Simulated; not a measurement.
All-electron atom: Md IX in [Xe] 4f14 5d9 5f8 6s2 6p6 (not the ground configuration). Calculated with a radial shooting solver on a logarithmic mesh with Libxc functionals: scalar-relativistic Kohn-Sham, PBEsol, spin-polarised, spherical densities, finite nucleus; open shells are filled with parallel spins first (spin-orbit coupling, left out, can overturn this in heavy ions); Fermi nuclear charge, rms radius 5.89 fm (estimated from 0.836 A^(1/3) + 0.57 fm).

Normalised radial functions P(r) = r R(r), r in bohr:

```
   r/bohr * 6s down, o 5f down (the largest magnitude, 1.16, reaches the edge; | marks zero, & curves that meet)
 0.002403                             o   *
 0.002775                             o   *
 0.003205                             o   *
 0.003701                             o   *
 0.004274                             o   *
 0.004936                             o   *
 0.005701                             o   *
 0.006584                             o  *
 0.007543                             o  *
 0.008711                             o *
  0.01006                             o *
  0.01162                             o*
  0.01342                             &
   0.0155                            *o
   0.0179                          *  o
  0.02067                         *   o
  0.02387                        *    o
  0.02757                        *    o
  0.03184                       *     o
  0.03677                        *    |o
  0.04246                         *   |o
  0.04865                           * |o
  0.05618                             |*o
  0.06489                             |  o*
  0.07494                             |   o *
  0.08654                             |    o  *
  0.09995                             |      o*
   0.1154                             |     *  o
   0.1333                             | *        o
    0.154                          *  |            o
   0.1778                     *       |              o
   0.2053                  *          |              o
   0.2371                   *         |             o
   0.2739                        *    |          o
   0.3138                             | *   o
   0.3624                             o        *
   0.4185                     o       |              *
   0.4833              o              |              *
   0.5582        o                    |         *
   0.6446    o                        *
   0.7444  o               *          |
   0.8597   o    *                    |
   0.9929   * o                       |
    1.147   *     o                   |
    1.324      *       o              |
    1.529            *     o          |
    1.752                  *   o      |
    2.024                       * o   |
    2.337                          *o |
    2.699                            &|
    3.117                             &
      3.6                             &
    4.157                             &
```

6s down: eigenvalue -179.78 eV, 5 radial nodes at r = 0.0129, 0.0542, 0.140, 0.305, 0.643 bohr, <r> = 1.14 bohr, 90 % of the charge inside 1.59 bohr. 5f down: eigenvalue -130.57 eV, 1 radial node at r = 0.360 bohr, <r> = 0.900 bohr, 90 % of the charge inside 1.36 bohr.

Time and hardware: the calculation behind this took 0.33 s on one thread (processor not recorded).
